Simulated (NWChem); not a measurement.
System: Ga$_{2}$H$_{6}$; SMILES of its parts [GaH3].[GaH3]

```xyz
8

Ga     1.2968     0.0000     0.0000
Ga    -1.2968     0.0000     0.0000
H      0.0000     1.1817     0.0040
H      1.9535     0.0000     1.4103
H      1.9439     0.0000    -1.4147
H      0.0000    -1.1817     0.0040
H     -1.9535     0.0000     1.4103
H     -1.9439     0.0000    -1.4147
```
Atoms are numbered in this order, from 1.

All runs: NWChem. Coordinates come from a PBE0/def2-SVP optimisation. Total energies compare along this basis series because the functional is fixed.

```csv
level,basis functions,energy (Ha),highest occupied level (eV),orbital gap (eV)
B3LYP/STO-3G,42,-3807.9953,-2.39,2.41
B3LYP/def2-SVP,94,-3852.8910,-8.46,7.09
B3LYP/def2-SVPD,124,-3852.8953,-8.49,7.07
B3LYP/def2-TZVP,132,-3853.3934,-8.51,7.11
B3LYP/def2-TZVPD,162,-3853.3942,-8.50,7.08
B3LYP/def2-TZVPP,180,-3853.3951,-8.51,7.10
```
